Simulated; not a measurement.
Consider the formal exchange of groups at the Si–S bond: `N[Si@H](F)S[Si@@H](N)O` + `C[SiH3]` → `N[SiH](F)C[SiH3]` + `N[SiH](O)S`.

Isolated molecules relaxed with PBE0-D4/def2-TZVP; ΔE leaves out vibrations. CCSD(T)/CBS is the MP2 limit (def2-TZVPP, def2-QZVPP) plus CCSD(T) − MP2 in def2-TZVPP, frozen cores. This one scheme is used for every species. DFT in def2-TZVPP. B3LYP here is the variant with VWN-RPA as its local correlation; programs differ in this. Each species was taken in one conformer, which may not be the lowest.

```tsv
level	ΔE (kcal/mol)	difference from CCSD(T)/CBS
PBE-D4	18.6	2.2
r2SCAN-D4	18.2	1.8
PBE0-D4	17.9	1.5
B3LYP-D4	17.7	1.3
ωB97X-V	16.1	-0.3
B2PLYP	16.5	0.1
PBE	17.6	1.2
r2SCAN	17.9	1.5
PBE0	17.0	0.6
B3LYP	16.0	-0.4
MP2/def2-TZVPP	17.2	0.8
CCSD(T)/def2-TZVPP	16.0	-0.4
HF/def2-QZVPP	13.4	-3.0
MP2/def2-QZVPP	17.4	1.0
SCS-MP2/def2-QZVPP	16.2	-0.2
CCSD/CBS(def2)	15.5	-0.9
CCSD(T)/CBS	16.4	0
```

Largest T1 diagnostic among the species: 0.012.

The D4 term adds +1.6 kcal/mol with B3LYP and +0.9 kcal/mol with PBE0; it sums over pairs of atoms, weighted by their polarisabilities, and B3LYP, whose exchange is more repulsive, gets the larger term. In def2-TZVPP, CCSD(T) changes the Hartree–Fock value by +2.4 kcal/mol (the triples alone add +0.9 kcal/mol) and MP2 changes it by +3.6 kcal/mol.

CCSD(T)/CBS has its own doubt, a few kJ/mol and more with outer-core shells, so smaller differences from it don't rank the levels.

Wall-clock times of runs on species here (8 to 14 atoms): PBE-D4/def2-TZVPP single point (4 runs), 0.75 to 8 s each on 2 to 4 threads, plus one NVIDIA H100 GPU for one of the runs; PBE0-D4/def2-TZVP vibrational analysis (2 runs), 18 s to 2.4 min each on 2 to 4 threads. They ran on various AMD EPYC and Arm Neoverse processors. The hosts and some GPUs were shared, so the times are rough. The program was a development build.
